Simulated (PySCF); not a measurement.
# Two-component Hartree-Fock for Ra⁴⁵⁺ (radium, charge +45)

Start: [Kr] 4d7; 4d3/2 filled at m_j = -3/2, -1/2, +1/2, +3/2; 4d5/2 filled at m_j = +1/2, +3/2, +5/2. Calculated with PySCF 2.14 in an even-tempered Gaussian basis (16 s from 6 bohr⁻², ratio 2.8; 14 p from 7.8 bohr⁻², ratio 2.8; 9 d from 7.8 bohr⁻², ratio 2.8; 3 f from 33 bohr⁻², ratio 3): generalised Hartree-Fock with the X2C-1e Hamiltonian and a Gaussian nucleus; one run each with spin-orbit coupling (SO) switched off, then screened by Boettger's factors.

```
spinor shell  electrons  ε, spin-free (eV)  ε, screened SO (eV)  weight of nominal j (screened SO)  rms radius, screened SO (bohr)
       1s1/2          2          -106651.3            -106590.0                              1.000                          0.0163
       2s1/2          2           -21491.9             -21471.4                              1.000                          0.0661
       2p1/2          2           -18479.6             -20731.1                              1.000                          0.0556
       2p3/2          4           -18479.6             -17648.8                              1.000                          0.0646
       3s1/2          2            -6952.3              -6944.9                              1.000                           0.167
       3p1/2          2            -6087.8              -6613.2                              1.000                           0.159
       3p3/2          4            -6087.8              -5887.0                              1.000                           0.176
       3d3/2          4            -5279.8              -5369.0                              1.000                           0.153
       3d5/2          6            -5279.8              -5214.2                              1.000                           0.158
       4s1/2          2            -3061.4              -3058.5                              1.000                           0.347
       4p1/2          2            -2741.4              -2914.8                              1.000                           0.345
       4p3/2          4            -2741.4              -2673.4                              1.000                           0.378
       4d3/2          4            -2431.9              -2456.8                              0.996                           0.359
       4d5/2          3            -2431.9              -2411.4                              0.996                           0.368
```

```json
{"quantity": "E (hartree)", "spin-free": "-23610.56887", "screened SO": "-23674.35605"}
{"quantity": "M_J", "spin-free": "9/2", "screened SO": "9/2"}
{"quantity": "⟨J²⟩", "spin-free": "24.751", "screened SO": "24.751"}
{"quantity": "⟨L²⟩", "spin-free": "12.001", "screened SO": "16.330"}
{"quantity": "⟨S²⟩", "spin-free": "3.750", "screened SO": "2.610"}
```

Each row is a mean over spinors that exchange with the open shell spreads, by up to 27.038 eV (4p3/2).

Breit and QED terms are absent; they matter most for the inner s and p1/2 levels.

Densities and radii are taken from the X2C orbitals without a picture-change correction, which distorts them close to the nucleus.

Without spin-orbit coupling the j labels of p, d and f shells carry no meaning; the spin-free column gives the mean over the occupied spinors of each nl shell.

Timing: of two timed runs behind this, the shorter took 7.7 s of wall time and the longer 19 s, on one thread of Arm Neoverse V1. The hosts were shared with other jobs, which can slow a run. Work shared with other runs, such as the integrals, isn't counted.
